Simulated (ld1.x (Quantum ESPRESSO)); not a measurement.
# uranium, TM semilocal: configuration errors across variants

* Element: U (Z = 92)
* Generator: ld1.x (Quantum ESPRESSO) 7.5
* Type: norm-conserving Troullier–Martins (semilocal form)
* Functional: revPBE
* Relativity: scalar-relativistic
* Frozen core: [Xe] 4f14 5d10 6s2
* Valence charge: 12
* Reference configuration: 5f3 6p6 6d1 7s1.5 7p0 (charge +0.5)
* Partial waves: 7s (bound): rc 3.45 bohr; 6p (bound): rc 2.00 bohr; 5f (bound): rc 1.20 bohr; 6d (bound): rc 4.05 bohr
* Local potential: the d channel
* Core correction: Bessel-smoothed model core, default radius (core density twice the valence density)

All-electron excitation energies from the reference (eV): (1) 5f3 6p6 6d1 7s2 7p0 -2.688; (2) 5f3 6p6 6d1 7s1 7p0 3.939; (3) 5f3 6p6 6d1 7s0 7p0 15.852; (4) 5f4 6p6 6d0 7s2 7p0 -2.813; (5) 5f4 6p6 6d0 7s1 7p0 3.298; (6) 5f3 6p6 6d2 7s0 7p0 5.413.

A semilocal file is local in each channel, so a ghost entry of none says nothing of the separable form that plane-wave codes build from it.

Tests that are not counted but printed errors over 1 eV. “base”: 5f3 6p6 6d0 7s2 7p1 (pseudo-atom not self-consistent, printed error -26.6 eV). “wave 6d (bound): rc 4.05 bohr becomes 6d (bound): rc 2.60 bohr”: 5f3 6p6 6d0 7s2 7p1 (pseudo-atom not self-consistent, printed error -26.7 eV). “wave 6d (bound): rc 4.05 bohr becomes 6d (bound): rc 3.28 bohr”: 5f3 6p6 6d0 7s2 7p1 (pseudo-atom not self-consistent, printed error -26.7 eV). “wave 6d (bound): rc 4.05 bohr becomes 6d (bound): rc 3.68 bohr”: 5f3 6p6 6d0 7s2 7p1 (pseudo-atom not self-consistent, printed error -26.6 eV). “wave 6d (bound): rc 4.05 bohr becomes 6d (bound): rc 4.42 bohr”: 5f3 6p6 6d0 7s2 7p1 (pseudo-atom not self-consistent, printed error -26.7 eV).

Errors AE − PS in meV (a dash: test not solved or not reliable):

```tsv
change	(1)	(2)	(3)	(4)	(5)	(6)	bound ghosts
base	+1.1	-3.4	-27	-111	-196	-27	none
wave 6d (bound): rc 4.05 bohr becomes 6d (bound): rc 2.60 bohr	+1.2	-3.2	-25	-108	-194	-29	none
wave 6d (bound): rc 4.05 bohr becomes 6d (bound): rc 3.28 bohr	+1.2	-3.2	-25	-101	-186	-31	none
wave 6d (bound): rc 4.05 bohr becomes 6d (bound): rc 3.68 bohr	+1.2	-3.2	-25	-102	-187	-30	none
wave 6d (bound): rc 4.05 bohr becomes 6d (bound): rc 4.42 bohr	+1.0	-3.6	-30	-124	-210	-23	none
wave 6d (bound): rc 4.05 bohr becomes 6d (bound): rc 5.00 bohr	+0.3	-4.7	-43	-164	-246	-14	none
wave 6d (bound): rc 4.05 bohr becomes 6d (bound): rc 5.88 bohr	-2.4	-8.1	-71	-255	-310	-12	none
```

(1) Give the same row for: wave 6d (bound): rc 4.05 bohr becomes 6d (bound): rc 5.38 bohr.

Answers

(1) -0.6, -6.0, -54, -199, -273, -9.9; bound ghosts: none. Not counted: 5f3 6p6 6d0 7s2 7p1 (solver errors, printed error -144 eV).

Timing: 8 timed runs behind this took 3.1 to 5.7 s of wall time each (median 3.7 s), on one thread (processor not recorded).
